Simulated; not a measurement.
Results of a calculation; reference values are marked as such.
Po III, 82 electrons, occupied as [Hg] 6p1 7s1 (not the ground configuration).

Level of theory: scalar-relativistic Kohn-Sham, r2SCAN, spin-polarised, spherical densities, finite nucleus; open shells are filled with parallel spins first (spin-orbit coupling, left out, can overturn this in heavy ions); meta-GGA in the generalised Kohn-Sham scheme; Fermi nuclear charge, rms radius 5.5628 fm (a radial shooting solver on a logarithmic mesh with Libxc functionals).

Energy parts (Ry):
part                        energy
total                  -44373.4148
kinetic                 50476.5190
electron-nucleus      -110886.2341
Hartree                 16841.5936
exchange-correlation     -805.2933

Orbitals (lengths in bohr, moments of r in powers of bohr; r(90%) holds 90 % of the orbital's charge):
| orbital | occ. | eigenvalue (Ry) | <1/r> | r(90%) |
|---|---|---|---|---|
| 1s up | 1 | -6860.803 | 105.2 | 0.0285 |
| 1s down | 1 | -6860.800 | 105.2 | 0.0285 |
| 2s up | 1 | -1241.970 | 24.75 | 0.102 |
| 2s down | 1 | -1241.970 | 24.75 | 0.102 |
| 2p up | 3 | -1059.764 | 21.54 | 0.0975 |
| 2p down | 3 | -1059.762 | 21.54 | 0.0975 |
| 3s up | 1 | -303.6060 | 9.177 | 0.247 |
| 3s down | 1 | -303.6049 | 9.177 | 0.247 |
| 3p up | 3 | -251.5170 | 8.250 | 0.256 |
| 3p down | 3 | -251.5156 | 8.250 | 0.256 |
| 3d up | 5 | -199.8213 | 7.716 | 0.240 |
| 3d down | 5 | -199.8199 | 7.716 | 0.240 |
| 4s up | 1 | -72.42940 | 3.956 | 0.529 |
| 4s down | 1 | -72.42640 | 3.956 | 0.529 |
| 4p up | 3 | -55.29533 | 3.548 | 0.571 |
| 4p down | 3 | -55.29221 | 3.548 | 0.571 |
| 4d up | 5 | -35.83942 | 3.193 | 0.615 |
| 4d down | 5 | -35.83583 | 3.193 | 0.615 |
| 4f up | 7 | -14.52209 | 2.813 | 0.676 |
| 4f down | 7 | -14.51808 | 2.813 | 0.676 |
| 5s up | 1 | -14.51357 | 1.685 | 1.15 |
| 5s down | 1 | -14.50522 | 1.684 | 1.15 |
| 5p up | 3 | -9.64226 | 1.450 | 1.32 |
| 5p down | 3 | -9.63575 | 1.450 | 1.32 |
| 5d up | 5 | -4.14716 | 1.124 | 1.74 |
| 5d down | 5 | -4.12976 | 1.128 | 1.72 |
| 6s up | 1 | -2.78852 | 0.6635 | 2.78 |
| 6s down | 1 | -2.70571 | 0.6706 | 2.76 |
| 6p up | 1 | -1.77766 | 0.5244 | 3.54 |
| 6p down | 0 | -1.66250 | 0.5383 | 3.41 |
| 7s up | 1 | -0.93328 | 0.2882 | 6.11 |

The highest occupied level is 7s up at -12.698 eV. The configuration is held as typed, so some empty levels lie below it. Spin moment in Bohr magnetons: 2. Summed over all electrons, <r^2> = 65.98 bohr^2, which gives a Langevin (diamagnetic) susceptibility term of -52.3 x 10^-6 cm^3/mol.

Time and hardware: the calculation behind this took 0.25 s on one thread (processor not recorded).
